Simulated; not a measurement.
Species: Lr7+. Configuration: [Rn] 5f10.

All-electron calculation, scalar-relativistic Kohn-Sham, PBE, spin-unpolarised, spherical densities, point nucleus. Program: a radial shooting solver on a logarithmic mesh with Libxc functionals.

Energy parts (eV):
part                       energy
total                 -1021426.44
kinetic                1280043.13
electron-nucleus      -2648327.33
Hartree                 362595.86
exchange-correlation    -15738.10

Orbitals (lengths in bohr, moments of r in powers of bohr; r(90%) holds 90 % of the orbital's charge):
| orbital | occ. | eigenvalue (eV) | r(90%) | <r^2> |
|---|---|---|---|---|
| 1s | 2 | -154461.1 | 0.0214 | 0.0001855 |
| 2s | 2 | -30311.39 | 0.0751 | 0.002731 |
| 2p | 6 | -23938.09 | 0.0761 | 0.002641 |
| 3s | 2 | -8000.105 | 0.182 | 0.01760 |
| 3p | 6 | -6277.622 | 0.196 | 0.02000 |
| 3d | 10 | -5059.455 | 0.186 | 0.01686 |
| 4s | 2 | -2248.137 | 0.379 | 0.07940 |
| 4p | 6 | -1689.373 | 0.420 | 0.09654 |
| 4d | 10 | -1225.000 | 0.444 | 0.1042 |
| 4f | 14 | -764.8115 | 0.443 | 0.09709 |
| 5s | 2 | -610.4547 | 0.750 | 0.3177 |
| 5p | 6 | -429.1050 | 0.861 | 0.4139 |
| 5d | 10 | -266.2847 | 1.00 | 0.5437 |
| 5f | 10 | -114.9757 | 1.34 | 0.9075 |
| 6s | 2 | -169.2074 | 1.56 | 1.369 |
| 6p | 6 | -120.9398 | 1.89 | 1.985 |
| 6d | 0 | -78.1439 | 2.43 | 3.243 |
| 7s | 0 | -70.4314 | 3.07 | 5.430 |

The highest occupied level is 5f at -114.98 eV. The density falls to 0.001 e/bohr^3 at r = 2.77 bohr. For comparison, the ionisation energy in NIST's Atomic Spectra Database is 121 eV (theoretical). In exact Kohn-Sham theory the highest level is minus the ionisation energy, but local and semilocal functionals leave it too shallow, through self-interaction and a potential that decays too fast; potentials with the right tail come closer. Summed over all electrons, <r^2> = 35.76 bohr^2, which gives a Langevin (diamagnetic) susceptibility term of -28.3 x 10^-6 cm^3/mol.

Beside tabulated values, note that spin-unpolarised runs miss the spin-polarisation part of the exchange energy of open shells, and scalar-relativistic runs lack spin-orbit coupling.

Time and hardware: the run behind this needed 0.2 s of wall time on one thread (processor not recorded).
